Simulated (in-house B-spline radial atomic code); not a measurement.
Successive ionisation energies of moscovium; each step leads to the configuration of the next row (after the last: [Kr] 4d10 4f3). Dirac energy differences include first-order Breit, QED and recoil terms. NIST's values go from ground level to ground level; the uncertainty of those that are theory runs from under 0.1 % in few-electron ions to several per cent in heavy many-electron ones. Computed with a radial B-spline atomic code at the basis-set limit: Dirac-Hartree-Fock, average of the configuration, finite nuclei.

For ions that NIST doesn't list, the configuration is carried over from the isoelectronic series.

```tsv
ion	configuration	ionisation energy (eV)	highest orbital	largest mean radius (bohr)
Mc53+	[Kr] 4d10 4f14 5s2	2797.9	5s1/2	0.39866
Mc54+	[Kr] 4d10 4f14 5s1	2857.7	5s1/2	0.39701
Mc55+	[Kr] 4d10 4f14	3378.8	4f7/2	0.25162
Mc56+	[Kr] 4d10 4f13	3475.0	4f7/2	0.2504
Mc57+	[Kr] 4d10 4f12	3572.3	4f7/2	0.24931
Mc58+	[Kr] 4d10 4f11	3670.6	4f7/2	0.24837
Mc59+	[Kr] 4d10 4f10	?	?	?
Mc60+	[Kr] 4d10 4f9	?	?	?
Mc61+	[Kr] 4d10 4f8	3971.5	4f7/2	0.24554
Mc62+	[Kr] 4d10 4f7	4073.8	4f7/2	0.2446
Mc63+	[Kr] 4d10 4f6	?	?	?
Mc64+	[Kr] 4d10 4f5	4281.5	4f7/2	0.24273
Mc65+	[Kr] 4d10 4f4	4386.9	4f7/2	0.2418
```

Q: Fill in the row of Mc59+.

A: ionisation energy (eV): 3769.9; highest orbital: 4f7/2; largest mean radius (bohr): 0.24743.

Q: Fill in the row of Mc60+.

A: ionisation energy (eV): 3870.2; highest orbital: 4f7/2; largest mean radius (bohr): 0.24648.

Q: Fill in the row of Mc63+.

A: ionisation energy (eV): 4177.2; highest orbital: 4f7/2; largest mean radius (bohr): 0.24367.

Run times: 14 timed runs behind this took 0.57 to 1.5 s of wall time each (median 0.92 s), on one thread (processor not recorded).
